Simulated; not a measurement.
Single points on Ga(C5H4Me) (C6H7Ga).

```yaml
crystal:
  periodic: [false, false, false]
  atoms:
    - {symbol: C, position_ang: [0.486625, 0.208392, 0.119131]}
    - {symbol: C, position_ang: [1.866934, 0.795915, 0.181918]}
    - {symbol: C, position_ang: [-0.748491, 0.935294, 0.108811]}
    - {symbol: C, position_ang: [-1.830136, -0.000857, 0.133255]}
    - {symbol: C, position_ang: [-1.271967, -1.314110, 0.150135]}
    - {symbol: C, position_ang: [0.152901, -1.185246, 0.136230]}
    - {symbol: Ga, position_ang: [-0.672717, -0.312189, -2.012295]}
    - {symbol: H, position_ang: [2.617812, 0.129702, -0.287231]}
    - {symbol: H, position_ang: [2.181705, 0.953864, 1.236156]}
    - {symbol: H, position_ang: [1.917572, 1.779878, -0.325122]}
    - {symbol: H, position_ang: [-0.842194, 2.029484, 0.101317]}
    - {symbol: H, position_ang: [-2.899032, 0.247898, 0.136072]}
    - {symbol: H, position_ang: [-1.834741, -2.256141, 0.168248]}
    - {symbol: H, position_ang: [0.875739, -2.011873, 0.153385]}
basis:
  gaussian: {orbitals: def2-TZVP, initial_orbitals: start.molden}
hamiltonian: {xc: {name: B97M-V}}
scf: {omitted_lower_state_checks: [starts]}
output: {orbitals: {seedname: orbitals}}
```

The file start.molden holds the orbitals of an earlier run on this structure, at another level or in another basis.

```sh
$ dft run in.yaml --threads 4 --pin off --events-out ev --progress --plain --max-ram 4787MiB
```

Shortened log:

```
Functional definition: B97M-V
1756 factors; their error is unknown
mean field evaluation 1: about -58706.7064 eV, gradient 1.6e1 eV
mean field evaluation 2: about -58706.8946 eV, gradient 2.1e-1 eV
mean field evaluation 4: about -58706.8414 eV, gradient 9.6e-4 eV
mean field -58706.84136862 eV, -2157.4366273706 hartree, gradient 3.2e-5 eV, S^2 0.000000; 0 other end points of the search recorded, 0 dependent functions left out
reference -58706.84143487 eV, -2157.4366298050 hartree; 37, 37 occupied and 239, 239 virtual orbitals, 1756 factors
Total energy: -58706.84143487 eV, -2157.4366298050 hartree
Checks for a lower state left out: starts
```

It took 10 s on 4 threads of Intel Xeon on a shared host, peak host memory 0.59 GiB.

As the first input, with `hamiltonian: {xc: pbe, dispersion: d4}`, `output: {forces: true, orbitals: {seedname: orbitals}}` (abridged; 3.3 s):

```
Functional definition: PBE
mean field -58700.40958583 eV, -2157.2002637124 hartree, gradient 1.1e-5 eV, S^2 0.000000
Total energy: -58700.81758022 eV, -2157.2152572299 hartree
Atom 0 force    -0.191418    -0.082175    -0.011228 eV/Å
Atom 1 force     0.181834     0.078302     0.033275 eV/Å
Atom 2 force     0.031492    -0.000234    -0.000424 eV/Å
Atom 3 force    -0.028894     0.000994    -0.001871 eV/Å
Atom 4 force    -0.019103    -0.021352    -0.001600 eV/Å
Atom 5 force     0.021541     0.022173    -0.000082 eV/Å
Atom 6 force    -0.007360    -0.002092     0.065952 eV/Å
Atom 7 force    -0.197886     0.168032     0.113677 eV/Å
Atom 8 force    -0.082275    -0.041717    -0.268929 eV/Å
Atom 9 force    -0.018211    -0.253804     0.123895 eV/Å
Atom 10 force     0.027329    -0.328137    -0.007717 eV/Å
Atom 11 force     0.327828    -0.077804    -0.012770 eV/Å
Atom 12 force     0.172160     0.290349    -0.017341 eV/Å
Atom 13 force    -0.217038     0.247466    -0.014837 eV/Å
Dipole moment:     0.067824     0.028746    -0.013577 e Å
Checks for a lower state left out: starts
```

As the first input, with `hamiltonian: {xc: pbe0, dispersion: d4}` (abridged; 4.1 s):

```
Functional definition: PBE0
mean field -58702.15096483 eV, -2157.2642582105 hartree, gradient 2.6e-5 eV, S^2 0.000000
Total energy: -58702.49546357 eV, -2157.2769183057 hartree
Checks for a lower state left out: starts
```

First input, but with `gaussian: {orbitals: def2-SVP, initial_orbitals: start.molden}`, `correlation: {method: ccsd_t}` and without the key `hamiltonian` (abridged; 21 s):

```
Functional definition: HF
mean field -58616.40547319 eV, -2154.1131695130 hartree, gradient 4.9e-6 eV, S^2 0.000000
15 core orbitals not correlated: weight in the atoms' cores, before any rotation towards them, 1.000 or more for the frozen orbitals, at most 0.000 for the correlated occupied ones
second order -27.64514917 eV of doubles, -0.00000000 eV of singles
cycle   1  -27.43643682 eV  change    2.1e-1 eV  update   1.3e-1
cycle   2  -28.31360515 eV  change   -8.8e-1 eV  update   4.0e-2
cycle   3  -28.46335102 eV  change   -1.5e-1 eV  update   1.6e-2
cycle   4  -28.46038454 eV  change    3.0e-3 eV  update   3.8e-3
cycle   5  -28.46186183 eV  change   -1.5e-3 eV  update   1.3e-3
cycle   6  -28.46196044 eV  change   -9.9e-5 eV  update   3.9e-4
cycle   7  -28.46169452 eV  change    2.7e-4 eV  update   1.4e-4
cycle   8  -28.46167096 eV  change    2.4e-5 eV  update   4.9e-5
perturbative correction -1.26642256 eV, -0.0465401707 hartree
Total energy: -58646.13356671 eV, -2155.2056567995 hartree
Checks for a lower state left out: starts
```

Geometry: PBE-D4/def2-SVP.

Correlated methods freeze 15 core orbitals; core or outer-core shells of Ga are correlated, in sets that lack core-valence functions.
